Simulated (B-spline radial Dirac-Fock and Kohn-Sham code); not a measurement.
## Kohn-Sham estimates against Dirac-Fock for the levels of Pa

System: neutral protactinium, configuration [Rn] 5f3 6d1 7s1 (an excited configuration).

The density-functional columns are spherical, spin-unpolarised Dirac-Kohn-Sham results without Breit or QED terms: −ε is minus the orbital energy of the initial state and ΔSCF the difference of two total energies. The reference in the last column comes from Dirac-Fock ΔSCF + Breit + QED. All numbers are from an atomic code on a B-spline grid, in eV; a selection of levels is shown. The Kohn-Sham columns are given as differences from the reference. For the 1s level of heavy atoms much of the gap between ΔSCF and the reference is the Breit and QED part, -708.1 eV here; for other levels the error of the functional can be larger.

| level | LDA −ε − DF | LDA ΔSCF − DF | Dirac-Fock |
| --- | --- | --- | --- |
| 1s | -50.3 | +703.0 | 112593.1 |
| 2s | -181.2 | -39.2 | 21113.3 |
| 2p1/2 | -109.8 | +77.3 | 20312.3 |
| 2p3/2 | -148.4 | -2.9 | 16729.6 |
| 3s | -110.5 | -69.7 | 5370.9 |
| 3p1/2 | -86.4 | -41.8 | 5009.8 |
| 3p3/2 | -87.8 | -49.8 | 4179.4 |
| 3d3/2 | -63.2 | -16.6 | 3609.2 |
| 3d5/2 | -66.0 | -21.6 | 3442.1 |
| 4s | -64.2 | -47.5 | 1390.6 |
| 4p1/2 | -53.8 | -37.0 | 1228.0 |
| 4p3/2 | -52.6 | -37.5 | 1010.9 |
| 4d3/2 | -37.9 | -22.8 | 750.6 |
| 4d5/2 | -37.7 | -23.0 | 710.5 |
| 4f5/2 | -16.7 | -1.4 | 366.5 |
| 4f7/2 | -17.0 | -2.0 | 356.6 |
| 5s | -22.1 | -14.8 | 311.6 |
| 5p1/2 | -16.4 | -9.5 | 247.2 |
| 5p3/2 | -17.2 | -11.0 | 197.4 |
| 5d3/2 | -6.3 | -0.7 | 100.2 |
| 5d5/2 | -6.3 | -0.9 | 92.83 |
| 5f | -0.4 | +3.1 | 0.66 |
| 6p1/2 | -2.3 | +1.3 | 28.99 |
| 6p3/2 | -2.3 | +1.1 | 21.02 |
| 6d | -1.1 | +1.3 | 3.01 |
| 7s | -0.7 | +1.4 | 4.68 |

Values without a named source are computed, but for edge energies of neutral atoms, which are taken from tables.
